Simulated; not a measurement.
Series: M6O4(OH)4(formate)12 clusters. All species are isolated molecules in the gas phase. Each species was relaxed from one start; no search for lower structures was made at this level. Multiplicities of some members were assumed. In the def2 sets, heavy atoms carry core potentials.

Level of theory: PBE-D3(BJ)/def2-SVP run with an electronic-structure code.

| species | HOMO–LUMO gap (eV) | vertical ionisation energy (Delta-SCF) (eV) | LUMO (eV) |
|---|---|---|---|
| Zr6 | [?] | 8.08 | -2.60 |
| Hf6 (Hf6O4(OH)4(HCO2)12) | 4.08 | 8.08 | -2.46 |
| Zr3Hf3, Hf on one face (Zr3Hf3O4(OH)4(HCO2)12, Hf on one face) | 4.01 | 8.08 | -2.53 |
| Zr5Ti (Zr5TiO4(OH)4(HCO2)12) | 3.05 | 8.08 | -3.46 |
| Zr4Hf2, Hf opposite (Zr4Hf2O4(OH)4(HCO2)12, Hf opposite) | [?] | 8.08 | [?] |

Question: Complete the blanks.

Answer: 
- Zr6, HOMO–LUMO gap (eV): 3.95
- Zr4Hf2, Hf opposite (Zr4Hf2O4(OH)4(HCO2)12, Hf opposite), HOMO–LUMO gap (eV): 3.99
- Zr4Hf2, Hf opposite (Zr4Hf2O4(OH)4(HCO2)12, Hf opposite), LUMO (eV): -2.55
